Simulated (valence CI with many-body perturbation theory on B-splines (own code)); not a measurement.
**E1 line list for Ts CV**

Calculated by relativistic CI+MBPT: three valence electrons over a frozen Dirac-Fock core [Ne], radial functions for each j: 11 s, 11 p, 10 d, 8 f, 5 g, 2 h, with the one-electron correlation potential Σ1 (screened to all orders), the two-electron term Σ2, the three-electron term Σ3, Breit, model QED; selected single and double excitations, second order for the rest, scaled by the run's own slope (own B-spline code, finite nucleus).

No measured spectrum was set against this ion. As an estimate, large intervals hold to a few tenths of a per cent, small ones and those within an open d or f shell to about a per cent. The start configuration was taken from a lighter ion of the sequence.

Lines 51 to 100 of 568 in falling wavelength, among levels below 116140 × 10³ cm⁻¹, chosen from the strongest by gf and those to the six lowest levels. Wavelengths and rates use the calculated energies. Electric multipoles are in the length gauge, E1 and E2 with the static RPA response of the core. Weak lines are less certain than strong ones. Lines between different terms over intervals too small for the method are left out, as are lines whose strength nearly cancels. The highest levels of a list are the least certain.

Levels are named by their leading jj configuration (3d3/2^4 stands for four electrons in 3d with j = 3/2), which in mixed levels can hold well under half, so a name can repeat and another be missing. Letters in brackets count levels of one name in rising energy.

```tsv
λ vac (Å)	Upper	Lower	A (s⁻¹)	S (a.u.) with core polarisation	S without
12.35	(3p1/2 3d5/2^2) J=9/2	(3s 3d3/2 3d5/2) J=7/2 [a]	1.02e+12	9.48e-03	9.55e-03
12.30	(3s 3p3/2 3d5/2) J=3/2 [a]	(3s 3p3/2^2) J=3/2	1.61e+12	5.92e-03	5.97e-03
12.24	(3s 3d5/2^2) J=5/2	(3s 3p3/2 3d5/2) J=3/2 [b]	1.16e+12	6.32e-03	6.37e-03
12.22	(3s 3d5/2^2) J=9/2	(3s 3p3/2 3d5/2) J=7/2 [b]	9.30e+11	8.37e-03	8.43e-03
12.12	(3p1/2 3d3/2 3d5/2) J=5/2 [b]	(3s 3d3/2^2) J=3/2	9.40e+11	4.95e-03	4.99e-03
12.09	(3s 3d5/2^2) J=7/2	(3s 3p3/2 3d5/2) J=5/2 [b]	5.38e+12	3.76e-02	3.79e-02
11.97	(3s 3d3/2 3d5/2) J=3/2 [b]	(3s 3p3/2 3d3/2) J=1/2 [b]	1.54e+12	5.21e-03	5.25e-03
11.96	(3s 3d3/2 3d5/2) J=5/2 [b]	(3s 3p3/2 3d3/2) J=5/2 [b]	1.32e+12	6.68e-03	6.73e-03
11.95	(3p1/2 3d5/2^2) J=7/2	(3p1/2 3p3/2 3d5/2) J=5/2 [b]	5.11e+12	3.44e-02	3.47e-02
11.95	(3s 3d3/2 3d5/2) J=7/2 [b]	(3s 3p3/2 3d3/2) J=5/2 [b]	3.66e+12	2.47e-02	2.48e-02
11.95	(3p1/2 3d3/2 3d5/2) J=7/2 [a]	(3p1/2 3p3/2 3d3/2) J=7/2	8.50e+11	5.72e-03	5.77e-03
11.94	(3s 3d5/2^2) J=3/2	(3s 3p3/2 3d5/2) J=3/2 [b]	2.13e+12	7.16e-03	7.21e-03
11.93	(3p1/2 3d5/2^2) J=5/2	(3p1/2 3p3/2 3d5/2) J=3/2 [b]	1.65e+12	8.30e-03	8.36e-03
11.89	(3p1/2 3d5/2^2) J=3/2	(3p1/2 3p3/2 3d5/2) J=1/2	1.54e+12	5.13e-03	5.17e-03
11.88	(3p3/2 3d3/2 3d5/2) J=7/2 [b]	(3p3/2^2 3d3/2) J=7/2	2.30e+12	1.53e-02	1.54e-02
11.86	(3s 3p1/2 3d5/2) J=3/2	(3s 3p1/2 3p3/2) J=1/2	3.19e+12	1.05e-02	1.06e-02
11.86	(3d3/2^2 3d5/2) J=5/2 [a]	(3p3/2 3d3/2^2) J=5/2	1.44e+12	7.09e-03	7.14e-03
11.85	(3s 3p1/2 3d5/2) J=5/2 [a]	(3s 3p1/2 3p3/2) J=5/2	1.21e+11	5.98e-04	6.02e-04
11.85	(3p1/2 3p3/2 3d5/2) J=3/2 [a]	(3p1/2 3p3/2^2) J=3/2	2.23e+12	7.31e-03	7.36e-03
11.84	(3p3/2 3d3/2 3d5/2) J=5/2 [a]	(3p3/2^2 3d3/2) J=3/2 [a]	1.74e+12	8.56e-03	8.63e-03
11.83	(3p3/2 3d3/2 3d5/2) J=3/2 [a]	(3p3/2^2 3d3/2) J=3/2 [a]	1.48e+12	4.84e-03	4.87e-03
11.80	(3s 3d3/2 3d5/2) J=1/2	(3s 3p3/2 3d3/2) J=1/2 [b]	3.52e+12	5.71e-03	5.75e-03
11.79	(3p3/2 3d3/2 3d5/2) J=3/2 [c]	(3p3/2^2 3d3/2) J=3/2 [b]	3.12e+12	1.01e-02	1.02e-02
11.79	(3s 3d3/2 3d5/2) J=5/2 [b]	(3s 3p3/2 3d3/2) J=3/2 [b]	2.21e+12	1.07e-02	1.08e-02
11.78	(3s 3d5/2^2) J=9/2	(3s 3p3/2 3d5/2) J=7/2 [a]	4.99e+12	4.02e-02	4.05e-02
11.76	(3p1/2 3d5/2^2) J=9/2	(3p1/2 3p3/2 3d5/2) J=7/2 [b]	3.73e+12	2.99e-02	3.01e-02
11.73	(3d3/2^2 3d5/2) J=5/2 [a]	(3p3/2 3d3/2^2) J=3/2 [a]	2.40e+12	1.14e-02	1.15e-02
11.73	(3p1/2 3d3/2 3d5/2) J=5/2 [a]	(3p1/2 3p3/2 3d3/2) J=3/2 [a]	2.21e+12	1.06e-02	1.07e-02
11.73	(3d3/2^2 3d5/2) J=9/2	(3p3/2 3d3/2^2) J=7/2	4.10e+12	3.27e-02	3.29e-02
11.72	(3s 3d5/2^2) J=3/2	(3s 3p3/2 3d5/2) J=1/2	2.07e+12	6.57e-03	6.62e-03
11.71	(3s 3p3/2 3d5/2) J=1/2	(3s 3p3/2^2) J=1/2	4.40e+12	6.98e-03	7.03e-03
11.70	(3p3/2 3d3/2 3d5/2) J=5/2 [d]	(3p3/2^2 3d3/2) J=3/2 [b]	4.29e+12	2.03e-02	2.05e-02
11.69	(3s 3d5/2^2) J=7/2	(3s 3p3/2 3d5/2) J=7/2 [b]	2.27e+12	1.43e-02	1.44e-02
11.68	(3p1/2 3d3/2 3d5/2) J=9/2	(3p1/2 3p3/2 3d3/2) J=7/2	3.83e+12	3.01e-02	3.03e-02
11.68	(3d3/2^2 3d5/2) J=7/2	(3p3/2 3d3/2^2) J=5/2	3.21e+12	2.02e-02	2.04e-02
11.67	(3d3/2^2 3d5/2) J=7/2	(3p3/2 3d3/2^2) J=7/2	9.85e+11	6.18e-03	6.23e-03
11.67	(3p1/2 3p3/2 3d5/2) J=1/2	(3p1/2 3p3/2^2) J=1/2	3.59e+12	5.63e-03	5.67e-03
11.65	(3s 3p3/2 3d5/2) J=5/2 [a]	(3s 3p3/2^2) J=5/2	3.16e+12	1.48e-02	1.49e-02
11.65	(3p3/2^2 3d5/2) J=3/2	(3p3/2^3) J=3/2	5.75e+12	1.79e-02	1.81e-02
11.65	(3p3/2 3d3/2 3d5/2) J=7/2 [c]	(3p3/2^2 3d3/2) J=5/2	6.17e+12	3.85e-02	3.87e-02
11.64	(3d3/2^2 3d5/2) J=5/2 [b]	(3p3/2 3d3/2^2) J=3/2 [b]	4.04e+12	1.89e-02	1.90e-02
11.64	(3d3/2^2 3d5/2) J=1/2	(3p3/2 3d3/2^2) J=1/2	3.39e+12	5.28e-03	5.32e-03
11.64	(3s 3p1/2 3d5/2) J=5/2 [b]	(3s 3p1/2 3p3/2) J=3/2 [b]	2.78e+12	1.30e-02	1.31e-02
11.64	(3p1/2 3p3/2 3d5/2) J=5/2 [a]	(3p1/2 3p3/2^2) J=5/2	2.32e+12	1.08e-02	1.09e-02
11.63	(3p3/2 3d3/2 3d5/2) J=5/2 [c]	(3p3/2^2 3d3/2) J=5/2	3.05e+12	1.42e-02	1.43e-02
11.62	(3s 3d3/2 3d5/2) J=7/2 [a]	(3s 3p3/2 3d3/2) J=5/2 [a]	4.43e+12	2.74e-02	2.76e-02
11.61	(3p1/2 3d3/2 3d5/2) J=7/2 [a]	(3p1/2 3p3/2 3d3/2) J=5/2 [a]	2.81e+12	1.74e-02	1.75e-02
11.61	(3p3/2 3d3/2 3d5/2) J=1/2 [b]	(3p3/2^2 3d3/2) J=3/2 [b]	4.64e+12	7.17e-03	7.23e-03
11.61	(3s 3d3/2 3d5/2) J=3/2 [b]	(3s 3p3/2 3d3/2) J=3/2 [b]	2.09e+12	6.46e-03	6.50e-03
11.60	(3d3/2^2 3d5/2) J=3/2	(3p3/2 3d3/2^2) J=3/2 [a]	2.31e+12	7.12e-03	7.17e-03
```

Timing: the run behind this took 92 s (wall time) on one thread of Arm Neoverse V1. The host was shared with other jobs.
